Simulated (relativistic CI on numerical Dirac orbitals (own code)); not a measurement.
## Slater and spin-orbit integrals, Sg LXIX

Calculated at this level of theory: Dirac-Coulomb-Breit CI, separate exchange-only KLI orbitals for each configuration, a model potential for QED, unscaled Slater integrals (own radial code, finite nucleus).

Slater integrals F^k, G^k are unscaled and averaged over j, outside the closed core [Ar] 3d10; ζ comes from projecting the Hamiltonian with its Breit term on Σ l·s of the shell.

- 4s²4p⁶4d²: F^2(4d,4d) = 396110, F^4(4d,4d) = 269910, ζ(4d) = 396950 cm⁻¹; <r>(4d) = 0.2499, <r^2>(4d) = 0.07163 (bohr units).
- 4s²4p⁶4d4f: ζ(4d) = 396610, F^2(4d,4f) = 401870, F^4(4d,4f) = 259600, G^1(4d,4f) = 377280, G^3(4d,4f) = 270190, G^5(4d,4f) = 201640, ζ(4f) = 88634 cm⁻¹; <r>(4d) = 0.2501, <r^2>(4d) = 0.07172, <r>(4f) = 0.2274, <r^2>(4f) = 0.05817 (bohr units).
- 4s²4p⁵4d³: ζ(4p) = 3.5565e+06, F^2(4d,4d) = 396080, F^4(4d,4d) = 269890, F^2(4p,4d) = 394520, G^1(4p,4d) = 481370, G^3(4p,4d) = 308910, ζ(4d) = 396200 cm⁻¹; <r>(4p) = 0.2487, <r^2>(4p) = 0.0706, <r>(4d) = 0.2499, <r^2>(4d) = 0.07164 (bohr units).

(1) Give the Racah parameters of the d shell in 4s²4p⁶4d².

Averages of the first 10 configurations, taken without configuration mixing, which lowers the lowest level and can move excited configurations by several eV; other configurations of the list can lie among them:

```
Configuration  Parity  States  Average energy above the lowest level (eV)
    4s²4p⁶4d²    even      45                                       155.0
   4s²4p⁶4d4f     odd     140                                       562.5
    4s²4p⁵4d³     odd     720                                       743.0
  4s²4p⁵4d²4f    even    3780                                      1146.5
     4s4p⁶4d³    even     240                                      1404.0
   4s4p⁶4d²4f     odd    1260                                      1807.7
   4s²4p⁶4f5s     odd      28                                      1887.8
   4s²4p⁶4d5s    even      20                                      1481.5
   4s²4p⁶4d5p     odd      60                                      1778.8
    4s²4p⁶4f²    even      91                                       974.8
```

Answers

(1) B = F²/49 − 5F⁴/441 = 5024 cm⁻¹ and C = 35F⁴/441 = 21422 cm⁻¹.

Time and hardware: the calculation behind this took 1.1 s of wall time on one thread of Arm Neoverse V2. The host was shared with other jobs, which can slow a run.
